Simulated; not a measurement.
A nudged elastic band was laid between two geometries of AlFH4OSi (8 atoms, charge 0, multiplicity 1).

Level of theory: RKS PBE0-D4/6-31G* in the program.

```yaml
movable_images: 9
climbing_image: yes
spring: 5.0 eV/Å²
optimiser: quadratic models (default)
start_path: through a guess of the saddle point
force_threshold: 0.03 eV/Å
iteration_limit: 60
end_points: relaxed
```

First end point:

```xyz
8
Properties=species:S:1:pos:R:3
Al 0.325 -0.060 0.306
H 0.788 0.105 1.799
F 1.339 0.409 -0.907
O -1.185 -0.706 -0.081
Si -2.572 -1.289 -0.736
H -3.006 -2.510 -0.001
H -3.650 -0.265 -0.641
H -2.380 -1.644 -2.170
```

Last end point:

```xyz
8
Properties=species:S:1:pos:R:3
Al -0.554 0.888 0.845
H 1.984 -0.185 0.483
F 1.235 -0.609 0.111
O -1.692 -0.125 0.041
Si -2.604 -1.216 -0.778
H -2.622 -2.533 -0.077
H -4.015 -0.744 -0.902
H -2.072 -1.436 -2.155
```

(1) Which bonds break or form, and what moves?

(2) Give the energies along the band, and the barrier.

(3) What is the geometry of the highest image?

Answers

(1) Bonds broken: Al1–H2, Al1–F3. Bonds formed: H2–F3. AlFH4OSi becomes AlH3OSi + FH.

(2) It converged. The highest image is number 5 of 0 to 10, 73.0 kcal/mol above the first end and 15.7 kcal/mol above the last; the last end lies 57.2 kcal/mol above the first. Neighbouring images differ by up to 1.5 eV, so the band resolves the path poorly. A vibrational analysis at the climbing image gives one clearly imaginary mode, 1251i cm⁻¹: a first-order saddle point. The orbitals stay closed-shell, which can raise the energy where a bond breaks towards radicals; this wasn't checked here.

| image | path coordinate (Å) | energy (kcal/mol) | Al1–H2 (Å) | Al1–F3 (Å) | H2–F3 (Å) |
| --- | --- | --- | --- | --- | --- |
| 0 | 0.00 | 0.0 | 1.57 | 1.65 | 2.78 |
| 1 | 0.56 | 0.0 | 1.57 | 1.65 | 2.78 |
| 2 | 1.13 | 0.2 | 1.57 | 1.65 | 2.79 |
| 3 | 1.69 | 7.1 | 1.57 | 1.64 | 2.43 |
| 4 | 2.25 | 38.8 | 1.59 | 1.67 | 1.85 |
| 5 | 2.82 | 73.0 | 1.73 | 1.85 | 1.24 |
| 6 | 3.30 | 60.2 | 2.19 | 2.23 | 0.96 |
| 7 | 3.79 | 57.7 | 2.62 | 2.40 | 0.94 |
| 8 | 4.28 | 57.4 | 2.71 | 2.43 | 0.94 |
| 9 | 4.77 | 57.3 | 2.75 | 2.45 | 0.94 |
| 10 | 5.25 | 57.2 | 2.78 | 2.45 | 0.94 |

(3) 
```xyz
8
Properties=species:S:1:pos:R:3:forces:R:3
Al -0.103 0.126 0.725 0.00 0.00 0.00
H 1.549 0.606 0.945 0.00 0.00 -0.01
F 1.539 -0.031 -0.113 0.00 0.00 0.00
O -1.348 -0.652 -0.128 -0.01 0.00 0.01
Si -2.679 -1.340 -0.805 0.00 0.00 -0.01
H -3.026 -2.603 -0.096 0.00 0.00 0.00
H -3.844 -0.414 -0.720 0.00 0.00 0.00
H -2.428 -1.652 -2.240 0.00 0.00 0.00
```

The run took 5.7 min on 1 thread of AMD EPYC 9R45 96-Core Processor (Zen 5), on a shared host, peak memory 0.2 GiB.
